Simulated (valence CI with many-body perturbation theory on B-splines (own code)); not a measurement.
**Forbidden lines of Fr⁴⁷⁺**

Computed by valence CI with perturbative core correlation (CI+MBPT): four valence electrons over a frozen Dirac-Fock core [Kr], radial functions for each j: 9 s, 9 p, 10 d, 8 f, 5 g, 3 h, 1 i, with the one-electron correlation potential Σ1, the two-electron term Σ2, the three-electron term Σ3, Breit, model QED; selected CI, second order for the rest (own B-spline code, finite nucleus).

The last digits are not significant, and no measured levels were compared; by estimate large intervals hold to a few tenths of a per cent, small ones and those within an open d or f shell to about a per cent. The list stops below the first excitations out of the core. Only levels of the ground parity were solved; by the run's estimate the other parity begins above the list, which can be wrong where configurations are misplaced.

Lines 51 to 100 of 101 in falling wavelength, among levels below 166.76 eV, chosen from the decays that carry over 1 % of a level's rate. Wavelengths and rates use the calculated energies. Electric multipoles are in the length gauge, E1 and E2 with the static RPA response of the core. Weak lines are less certain than strong ones. Lines between different terms over intervals too small for the method are left out, as are lines whose strength nearly cancels. The highest levels of a list are the least certain. Branching is blank where the lifetime is uncertain.

Levels are named by their leading jj configuration (3d3/2^4 stands for four electrons in 3d with j = 3/2), which in mixed levels can hold well under half, so a name can repeat and another be missing. Letters in brackets count levels of one name in rising energy.

| λ vac (Å) | Upper | Lower | Type | A (s⁻¹) | Branch % |
| --- | --- | --- | --- | --- | --- |
| 284.7 | (4d3/2^2 4d5/2^2) J=2 [b] | (4d3/2^3 4d5/2) J=3 | M1 | 4.29e+03 | 1.9 |
| 283.3 | (4d3/2^2 4d5/2^2) J=3 [b] | (4d3/2^3 4d5/2) J=2 | M1 | 1.37e+04 | 2.9 |
| 281.2 | (4d3/2 4d5/2^3) J=3 [b] | (4d3/2^2 4d5/2^2) J=2 [b] | M1 | 1.74e+05 | 17.4 |
| 279.7 | (4d3/2 4d5/2^3) J=5 | (4d3/2^2 4d5/2^2) J=5 | M1 | 2.29e+05 | 26.9 |
| 279.5 | (4d3/2 4d5/2^3) J=2 [a] | (4d3/2^2 4d5/2^2) J=3 [b] | M1 | 3.96e+05 | 29.8 |
| 277.2 | (4d3/2 4d5/2^3) J=3 [b] | (4d3/2^2 4d5/2^2) J=4 [b] | M1 | 1.34e+05 | 13.4 |
| 276.7 | (4d3/2 4d5/2^3) J=1 [b] | (4d3/2^2 4d5/2^2) J=2 [c] | M1 | 3.61e+05 | 30.3 |
| 276.5 | (4d3/2 4d5/2^3) J=6 | (4d3/2^2 4d5/2^2) J=5 | M1 | 3.84e+05 | 54.1 |
| 275.4 | (4d3/2 4d5/2^3) J=3 [c] | (4d3/2^2 4d5/2^2) J=2 [c] | M1 | 2.62e+05 | 30.8 |
| 275.2 | (4d3/2^2 4d5/2^2) J=2 [b] | (4d3/2^3 4d5/2) J=2 | M1 | 1.89e+05 | 84.0 |
| 274.9 | (4d3/2^2 4d5/2^2) J=3 [b] | (4d3/2^3 4d5/2) J=4 | M1 | 3.62e+05 | 75.4 |
| 273.2 | (4d3/2 4d5/2^3) J=3 [b] | (4d3/2^2 4d5/2^2) J=3 [b] | M1 | 3.86e+05 | 38.6 |
| 272.7 | (4d3/2 4d5/2^3) J=3 [a] | (4d3/2^2 4d5/2^2) J=2 [a] | M1 | 9.73e+05 | 57.0 |
| 271.0 | (4d3/2^2 4d5/2^2) J=4 [b] | (4d3/2^3 4d5/2) J=4 | M1 | 2.94e+03 |  |
| 270.5 | (4d3/2 4d5/2^3) J=2 [a] | (4d3/2^2 4d5/2^2) J=1 | M1 | 1.51e+05 | 11.3 |
| 267.3 | (4d3/2^3 4d5/2) J=2 | (4d3/2^4) J=0 | E2 | 7.39e+02 | 20.3 |
| 263.8 | (4d3/2 4d5/2^3) J=2 [b] | (4d3/2^2 4d5/2^2) J=2 [c] | M1 | 4.06e+05 | 47.7 |
| 263.0 | (4d3/2 4d5/2^3) J=5 | (4d3/2^2 4d5/2^2) J=4 [a] | M1 | 1.44e+05 | 16.9 |
| 258.9 | (4d3/2 4d5/2^3) J=1 [a] | (4d3/2^2 4d5/2^2) J=2 [a] | M1 | 8.49e+05 | 40.6 |
| 258.8 | (4d3/2 4d5/2^3) J=1 [a] | (4d3/2^2 4d5/2^2) J=0 [a] | M1 | 7.59e+05 | 36.2 |
| 249.7 | (4d3/2^2 4d5/2^2) J=2 [c] | (4d3/2^3 4d5/2) J=3 | M1 | 6.29e+05 | 74.1 |
| 247.0 | (4d3/2 4d5/2^3) J=2 [a] | (4d3/2^2 4d5/2^2) J=3 [a] | M1 | 3.47e+05 | 26.1 |
| 247.0 | (4d3/2 4d5/2^3) J=0 | (4d3/2^2 4d5/2^2) J=1 | M1 | 7.73e+05 | 99.0 |
| 243.5 | (4d3/2 4d5/2^3) J=1 [b] | (4d3/2^2 4d5/2^2) J=2 [b] | M1 | 2.50e+04 | 2.1 |
| 242.3 | (4d3/2^2 4d5/2^2) J=2 [c] | (4d3/2^3 4d5/2) J=2 | M1 | 2.12e+05 | 25.0 |
| 242.1 | (4d3/2 4d5/2^3) J=3 [b] | (4d3/2^2 4d5/2^2) J=3 [a] | M1 | 1.03e+05 | 10.3 |
| 239.6 | (4d3/2 4d5/2^3) J=3 [c] | (4d3/2^2 4d5/2^2) J=4 [b] | M1 | 4.33e+04 | 5.1 |
| 239.2 | (4d3/2 4d5/2^3) J=3 [b] | (4d3/2^2 4d5/2^2) J=4 [a] | M1 | 1.17e+05 | 11.7 |
| 238.5 | (4d3/2^2 4d5/2^2) J=4 [c] | (4d3/2^3 4d5/2) J=3 | M1 | 2.23e+05 | 96.7 |
| 235.5 | (4d3/2^2 4d5/2^2) J=2 [b] | (4d3/2^3 4d5/2) J=1 | M1 | 2.80e+04 | 12.4 |
| 234.2 | (4d3/2 4d5/2^3) J=4 [b] | (4d3/2^2 4d5/2^2) J=3 [b] | M1 | 2.59e+05 | 27.9 |
| 233.5 | (4d3/2 4d5/2^3) J=2 [b] | (4d3/2^2 4d5/2^2) J=2 [b] | M1 | 2.64e+04 | 3.1 |
| 231.4 | (4d3/2 4d5/2^3) J=3 [b] | (4d3/2^2 4d5/2^2) J=2 [a] | M1 | 2.42e+04 | 2.4 |
| 231.0 | (4d3/2 4d5/2^3) J=1 [b] | (4d3/2^2 4d5/2^2) J=1 | M1 | 1.91e+05 | 16.1 |
| 228.0 | (4d3/2 4d5/2^3) J=2 [b] | (4d3/2^2 4d5/2^2) J=3 [b] | M1 | 7.83e+04 | 9.2 |
| 222.0 | (4d3/2 4d5/2^3) J=2 [b] | (4d3/2^2 4d5/2^2) J=1 | M1 | 1.65e+05 | 19.4 |
| 219.3 | (4d3/2 4d5/2^3) J=4 [b] | (4d3/2^2 4d5/2^2) J=5 | M1 | 3.10e+05 | 33.5 |
| 213.4 | (4d3/2^2 4d5/2^2) J=2 [d] | (4d3/2^3 4d5/2) J=3 | M1 | 1.10e+04 | 22.2 |
| 213.4 | (4d3/2^2 4d5/2^2) J=2 [d] | (4d3/2^3 4d5/2) J=3 | E2 | 1.66e+03 | 3.3 |
| 212.9 | (4d3/2 4d5/2^3) J=3 [c] | (4d3/2^2 4d5/2^2) J=3 [a] | M1 | 5.77e+04 | 6.8 |
| 211.0 | (4d3/2 4d5/2^3) J=4 [b] | (4d3/2^2 4d5/2^2) J=3 [a] | M1 | 1.96e+04 | 2.1 |
| 208.8 | (4d3/2 4d5/2^3) J=4 [b] | (4d3/2^2 4d5/2^2) J=4 [a] | M1 | 7.32e+04 | 7.9 |
| 208.0 | (4d3/2^2 4d5/2^2) J=2 [d] | (4d3/2^3 4d5/2) J=2 | M1 | 2.58e+04 | 52.0 |
| 208.0 | (4d3/2^2 4d5/2^2) J=2 [d] | (4d3/2^3 4d5/2) J=2 | E2 | 5.09e+02 | 1.0 |
| 205.9 | (4d3/2 4d5/2^3) J=2 [b] | (4d3/2^2 4d5/2^2) J=3 [a] | M1 | 1.24e+05 | 14.6 |
| 205.3 | (4d3/2 4d5/2^3) J=1 [b] | (4d3/2^2 4d5/2^2) J=2 [a] | M1 | 2.27e+05 | 19.0 |
| 205.2 | (4d3/2 4d5/2^3) J=1 [b] | (4d3/2^2 4d5/2^2) J=0 [a] | M1 | 7.16e+04 | 6.0 |
| 184.5 | (4d3/2^2 4d5/2^2) J=2 [d] | (4d3/2^3 4d5/2) J=1 | M1 | 1.32e+03 | 2.7 |
| 183.2 | (4d3/2^2 4d5/2^2) J=0 [b] | (4d3/2^3 4d5/2) J=2 | E2 | 5.40e+03 | 2.2 |
| 164.7 | (4d3/2^2 4d5/2^2) J=0 [b] | (4d3/2^3 4d5/2) J=1 | M1 | 2.02e+05 | 80.7 |

Run time: the run behind this needed 2.2 min of wall time on one thread of Arm Neoverse V1. The host was shared with other jobs, which can slow a run.
